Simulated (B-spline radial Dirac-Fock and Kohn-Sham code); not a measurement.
# Binding energies of Fr¹³⁺

System: francium as Fr¹³⁺ in the configuration [Xe] 4f14 5d6; nuclear rms radius 5.6951 fm (A = 223).

Method: Dirac-Fock (average of configuration) total-energy differences with a finite nucleus, the Breit interaction including its frequency dependence, and self-energy and vacuum-polarisation corrections. Computed with a radial finite-basis atomic code. Correlation and solid-state effects are left out. Energies are counted from the vacuum level.

All terms are in eV, carry their sign (relaxation lowers the binding energy) and add up to the binding energy; ⟨r⟩ is the mean radius of the orbital in the initial state.

| subshell | −ε (Koopmans) | relaxation | Breit | self-energy | vacuum polarisation | binding energy | ⟨r⟩ (bohr) |
| --- | --- | --- | --- | --- | --- | --- | --- |
| K (1s) | 102067.2 | -92.86 | -395.42 | -273.17 | 63.04 | 101368.8 | 0.015 |
| L1 (2s) | 19017.5 | -53.12 | -47.65 | -43.03 | 9.48 | 18883.1 | 0.061 |
| L2 (2p1/2) | 18282.9 | -58.50 | -78.77 | -2.66 | 0.88 | 18143.8 | 0.050 |
| L3 (2p3/2) | 15369.7 | -53.46 | -43.87 | -3.80 | -0.30 | 15268.2 | 0.060 |
| M1 (3s) | 4938.5 | -27.34 | -9.21 | -10.08 | 2.19 | 4894.1 | 0.160 |
| M2 (3p1/2) | 4607.1 | -28.75 | -15.61 | -0.87 | 0.22 | 4562.0 | 0.151 |
| M3 (3p3/2) | 3938.2 | -26.01 | -8.08 | -0.99 | -0.09 | 3903.0 | 0.168 |
| M4 (3d3/2) | 3407.6 | -29.44 | -6.88 | 0.67 | -0.10 | 3371.8 | 0.145 |
| M5 (3d5/2) | 3269.4 | -28.50 | -4.50 | 0.31 | -0.09 | 3236.6 | 0.151 |
| N1 (4s) | 1405.8 | -9.36 | -2.06 | -2.62 | 0.57 | 1392.3 | 0.349 |
| N2 (4p1/2) | 1258.1 | -9.43 | -3.57 | -0.18 | 0.05 | 1244.9 | 0.349 |
| N3 (4p3/2) | 1086.3 | -8.04 | -1.60 | -0.21 | -0.03 | 1076.4 | 0.383 |
| N4 (4d3/2) | 847.3 | -8.26 | -1.11 | 0.19 | -0.03 | 838.1 | 0.383 |
| N5 (4d5/2) | 815.0 | -7.82 | -0.56 | 0.10 | -0.03 | 806.7 | 0.394 |
| N6 (4f5/2) | 501.7 | -8.25 | 0.02 | 0.15 | -0.02 | 493.6 | 0.390 |
| N7 (4f7/2) | 493.8 | -8.02 | 0.26 | 0.12 | -0.02 | 486.2 | 0.396 |
| O1 (5s) | 461.3 | -1.53 | -0.47 | -0.63 | 0.14 | 458.8 | 0.741 |
| O2 (5p1/2) | 402.3 | -1.43 | -0.77 | -0.03 | 0.01 | 400.1 | 0.771 |
| O3 (5p3/2) | 362.7 | -1.12 | -0.32 | -0.04 | -0.01 | 361.2 | 0.837 |
| O4,5 (5d) | 272.6 | -0.83 | -0.10 | 0.03 | -0.01 | 271.7 | 0.948 |

For the deepest level, K (1s), the Breit terms make up -0.390 % of the binding energy, QED -0.207 % and orbital relaxation -0.092 %.

Spin-orbit splittings: 2p 2875.6 eV, 3p 659.0 eV, 3d 135.3 eV, 4p 168.5 eV, 4d 31.36 eV, 4f 7.43 eV, 5p 38.94 eV.

Going to the tabulated ground configuration of the next ion removes an electron from O4,5 (5d), computed at 271.7 eV. NIST lists 269 ± 3 eV as the ionisation energy of this species (theoretical), -2.72 eV from the computed value, within the stated uncertainty.
